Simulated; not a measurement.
Consider the redistribution: `CC[Si](N)(N)F` + `FC/C=C/[SiH3]` → `N[Si](N)(F)CF` + `CC/C=C/[SiH3]`.

Program: an electronic-structure code. Geometries: PBE0-D4/def2-TZVP. ΔE: electronic, gas phase. CBS: MP2 limit from def2 TZ/QZ plus the TZ coupled-cluster correction, frozen cores. Double bonds are as drawn, so ΔE can hold a change between cis and trans. Functionals use def2-TZVPP. B3LYP here is the variant with VWN-RPA as its local correlation; programs differ in this. One conformer a species, not always the lowest.

```csv
level,ΔE (kcal/mol)
B3LYP-D4,3.9
ωB97M-V,4.5
B2PLYP,3.9
PBE,4.0
SCS-MP2/def2-QZVPP,3.9
HF/CBS(def2),3.7
MP2/CBS(def2),4.2
CCSD/CBS(def2),4.1
```

Q: What does CCSD(T)/CBS give? (Best estimate.)

A: Computed: +4.1 kcal/mol. The listed levels differ from it by -0.2, 0.4, -0.2, -0.1, -0.2, -0.4, 0.1, 0.0 kcal/mol.

Largest T1 diagnostic among the species: 0.011.

CCSD(T)/CBS has its own doubt, a few kJ/mol and more with outer-core shells, so smaller differences from it don't rank the levels.

Wall times of runs on species here: CCSD(T)/def2-TZVPP single point (4 runs), 13 s to 20 min each. They ran on 2 to 4 threads of various AMD EPYC, Arm Neoverse and Intel Xeon processors, plus one NVIDIA H100 GPU for one of the runs. Shared hosts and GPUs; development build.
